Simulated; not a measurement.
Basis sets compared for pentacene, `c1ccc2cc3cc4cc5ccccc5cc4cc3cc2c1`. Charge 0, multiplicity 1. Geometry PBE-D4/def2-SVP. The program on 8 threads of Intel Xeon Platinum 8488C on a shared host; times are rough, and most runs start from earlier orbitals.

```csv
atom,x (Å),y (Å),z (Å)
C1,5.6266,-1.7912,1.8571
C2,5.7334,-0.4291,2.2936
C3,4.6882,0.4491,2.1058
C4,3.4703,0.0261,1.4712
C5,2.3930,0.8962,1.2676
C6,1.1931,0.4725,0.6401
C7,0.1050,1.3443,0.4318
C8,-1.0848,0.9178,-0.1927
C9,-2.1829,1.7909,-0.4053
C10,-3.3616,1.3618,-1.0263
C11,-4.4770,2.2411,-1.2449
C12,-5.6257,1.7919,-1.8592
C13,-5.7326,0.4297,-2.2953
C14,-4.6881,-0.4489,-2.1063
C15,-3.4705,-0.0262,-1.4708
C16,-2.3936,-0.8966,-1.2662
C17,-1.1939,-0.4730,-0.6383
C18,-0.1058,-1.3450,-0.4299
C19,1.0841,-0.9184,0.1943
C20,2.1825,-1.7912,0.4063
C21,3.3615,-1.3619,1.0264
C22,4.4775,-2.2408,1.2439
H23,6.4724,-2.4774,2.0161
H24,6.6595,-0.0890,2.7814
H25,4.7682,1.4953,2.4402
H26,2.4755,1.9424,1.6031
H27,0.1870,2.3905,0.7671
H28,-2.1012,2.8373,-0.0704
H29,-4.3929,3.2866,-0.9093
H30,-6.4710,2.4784,-2.0193
H31,-6.6585,0.0898,-2.7839
H32,-4.7681,-1.4952,-2.4404
H33,-2.4762,-1.9429,-1.6016
H34,-0.1878,-2.3911,-0.7652
H35,2.1010,-2.8376,0.0712
H36,4.3935,-3.2862,0.9080
```

Single mean-field runs in def2-TZVP are fitted with def2-universal-jkfit. The restricted singlet is unstable towards broken spin symmetry in Hartree–Fock (as tested in another run); at PBE-D4/def2-SVP, PBE-D4/def2-TZVP, PBE0-D4/def2-SVP, PBE0-D4/def2-TZVP this wasn't settled.

Binding counts from free atoms (C triplet, H doublet) in the same basis, without a counterpoise term.

| level | functions | energy (Eh) | HOMO (eV) | LUMO (eV) | binding per atom (eV) | wall time |
| --- | --- | --- | --- | --- | --- | --- |
| PBE-D4/def2-SVP (with forces) | 378 | -845.1862 | -4.37 | -3.23 | 5.80 | 6.5 s |
| PBE0-D4/def2-SVP | 378 | -845.2522 | -5.05 | -2.67 | 5.68 | 13 s |

Task: Estimate the rows for PBE-D4/def2-TZVP, PBE0-D4/def2-TZVP.

Result: 
```
            level  functions  energy (Eh)  HOMO (eV)  LUMO (eV)  binding per atom (eV)  wall time
 PBE-D4/def2-TZVP        766    -846.0593      -4.42      -3.30                   5.71       13 s
PBE0-D4/def2-TZVP        766    -846.1179      -5.05      -2.71                   5.58       32 s
```
